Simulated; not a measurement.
Ligand exchange: C2H6Cl2Si + SnH3F → SiH(CH3)Cl2 + SnH2(CH3)F

Species: C2H6Cl2Si `CC[SiH](Cl)Cl`, singlet; SnH3F `[F][SnH3]`, singlet; SiH(CH3)Cl2 (methyldichlorosilane), singlet; SnH2(CH3)F, singlet. The partners trade CH3 for H: C–CH3 and Sn–H bonds give way to C–H and Sn–CH3.

Shapes, held fixed at every level: PBE0-D4/def2-TZVP. Flexible molecules stand in one conformer, not always the lowest. Programs: an electronic-structure code. Electronic energies: no zero-point or thermal term.

Task: Estimate ΔE of this reaction.

Result: The highest level, CCSD(T)/def2-TZVPP, gives ΔE = -44.0 kJ/mol; the levels span -46.1 to -26.0. The column of differences is taken from that level and isn't an error. No measured value is set beside it here. For atoms past krypton def2 sets carry core potentials with scalar relativity. Correlated rows may include outer-core shells of Sn, which these sets cover unevenly. Core time is wall time times threads, on shared x86 and Arm servers, and rough.

```csv
level,kind,ΔE (kJ/mol),less CCSD(T)/def2-TZVPP,core time (sum over the molecules)
SPW92/def2-TZVPP,LDA,-36.0,+8.0,19 s
BHLYP-D4/def2-TZVPP,global hybrid,-41.2,+2.8,43 s
r2SCAN0-D4/def2-TZVPP,global hybrid,-43.2,+0.8,70 s
B2PLYP/def2-TZVPP,double hybrid,-46.1,-2.1,69 s
MP2/def2-SVP,perturbation theory,-29.5,+14.5,–
CCSD(T)/def2-SVP,coupled cluster or CI,-26.0,+18.0,48 s
CCSD/def2-TZVPP,coupled cluster or CI,-43.6,+0.4,–
CCSD(T)/def2-TZVPP,coupled cluster or CI,-44.0,0.0,5 min
```

Cost: 27 timed runs behind this (inputs of 5 to 11 atoms) took 0.55 s to 1.9 min of wall time each (median 6 s), on 2 threads (processor not recorded), plus one NVIDIA H100 GPU for one of the runs. Some GPUs were shared with other jobs. The program was a development build.
